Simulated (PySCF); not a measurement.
## Telling isomers of C₅H₉FO₂Si apart by NMR

- geometry from GFN2-xTB
- shieldings: GIAO PBE0/pcSseg-1
- run in PySCF 2.14.0 with density-fitted response routines
- no solvent, single conformer, no relativistic terms, rapidly exchanging positions averaged

Referencing at the same level of theory: ¹H, ¹³C against TMS. Splittings of carbon signals by F and P are missing where no couplings were computed. Where no couplings were computed, multiplicities follow the n + 1 count of equivalent neighbours, and m marks all less simple cases (inequivalent or close neighbours, rings, F or P nearby). Acid and N–H amide carbonyl carbons lie up to 10 ppm further downfield in solution (hydrogen bonding). Shifts are as computed. Against solution values, carbons near 30 ppm lie about +3 ppm off and those near 130 ppm about +5 ppm. Of 1211 compounds with measured shifts, 218 miss one by over three times the rms of a fit or turn the order of signals round; such compounds aren't used in these exercises. OH and NH positions are gas-phase values without hydrogen bonding to other molecules.

(1) Tabulate the signals of `O=C/C=C(\CCF)[SiH2]O`, `CC(=O)C[SiH2]O/C=C/F`, `C=C(C)[SiH2][C@H](F)C(=O)O`, `C/C(=C/C=O)O[SiH2]CF`, `F[C@H]1C=C(O[SiH3])COC1` and their relative energies.

(2) What is the quickest way to tell C=C(C)[SiH2][C@H](F)C(=O)O from F[C@H]1C=C(O[SiH3])COC1?

(3) What is the quickest way to tell O=C/C=C(\CCF)[SiH2]O from C/C(=C/C=O)O[SiH2]CF?

(4) What is the quickest way to tell CC(=O)C[SiH2]O/C=C/F from C=C(C)[SiH2][C@H](F)C(=O)O?

## Answers

(1) 
| SMILES | carbon types | δC | δH | E rel. (kcal/mol) |
| --- | --- | --- | --- | --- |
| O=C/C=C(\CCF)[SiH2]O | 1×C 2×CH 2×CH2 | 191.6, 174.0, 145.8, 93.6, 35.1 | 10.46 (d, 1H), 6.47 (d, 1H), 5.10 (s, 2H), 4.99 (m, 2H), 3.23 (m, 2H), 2.15 (br s, 1H) | 0.0 |
| CC(=O)C[SiH2]O/C=C/F | 1×C 2×CH 1×CH2 1×CH3 | 208.1, 147.7, 141.6, 38.0, 33.9 | 7.15 (m, 1H), 7.09 (m, 1H), 4.97 (t, 2H), 2.72 (t, 2H), 2.17 (s, 3H) | 4.1 |
| C=C(C)[SiH2][C@H](F)C(=O)O | 2×C 1×CH 1×CH2 1×CH3 | 179.6, 143.3, 141.9, 86.9, 28.0 | 6.50 (br s, 1H), 6.49 (br s, 1H), 6.33 (br s, 1H), 5.49 (m, 1H), 4.58 (m, 1H), 4.51 (m, 1H), 2.01 (s, 3H) | 8.8 |
| C/C(=C/C=O)O[SiH2]CF | 1×C 2×CH 1×CH2 1×CH3 | 191.0, 172.7, 119.2, 76.4, 23.4 | 10.20 (d, 1H), 5.40 (d, 1H), 5.28 (m, 2H), 5.26 (m, 2H), 2.18 (s, 3H) | 5.6 |
| F[C@H]1C=C(O[SiH3])COC1 | 1×C 2×CH 2×CH2 | 157.4, 112.8, 87.0, 70.7, 66.8 | 5.69 (m, 1H), 5.50 (m, 1H), 5.02 (s, 3H), 4.30 (m, 1H), 4.21 (m, 1H), 4.16 (m, 1H), 3.40 (m, 1H) | 12.8 |

Energies are electronic energies at PBE0/pcSseg-1 on these geometries, without zero-point or thermal terms, each for the one conformer computed, which needn't be the lowest.

(2) Both give the same number of carbon signals, but DEPT or the intensities differ. The first has a terminal =CH2 carbon at 141.9 ppm, the second an sp3 CH2 bonded to O at 70.7 ppm. Their most deshielded carbons lie at 179.6 and 157.4 ppm. In the proton spectra the most deshielded non-exchanging signals are 6.50 (br s, 1H) and 5.69 (m, 1H).

(3) Both give the same number of carbon signals, but DEPT or the intensities differ. The first has an allylic sp3 CH2 at 35.1 ppm, the second an allylic methyl carbon (CH3) at 23.4 ppm. Their most deshielded carbons lie at 191.6 and 191.0 ppm.

(4) Both give the same number of carbon signals, but DEPT or the intensities differ. The first has a β carbon of an enol-ether or enamine type C=C (CH) at 147.7 ppm, the second a fully substituted alkene carbon (C) at 143.3 ppm. Their most deshielded carbons lie at 208.1 and 179.6 ppm. In the proton spectra the most deshielded non-exchanging signals are 7.15 (m, 1H) and 6.50 (br s, 1H).

Time and hardware: 5 timed runs behind this (PBE0/pcSseg-1 NMR shielding; inputs of 18 atoms) took 34 to 73 s of wall time each (median 38 s), on one thread of various Arm Neoverse processors. The hosts were shared with other jobs, which can slow a run.
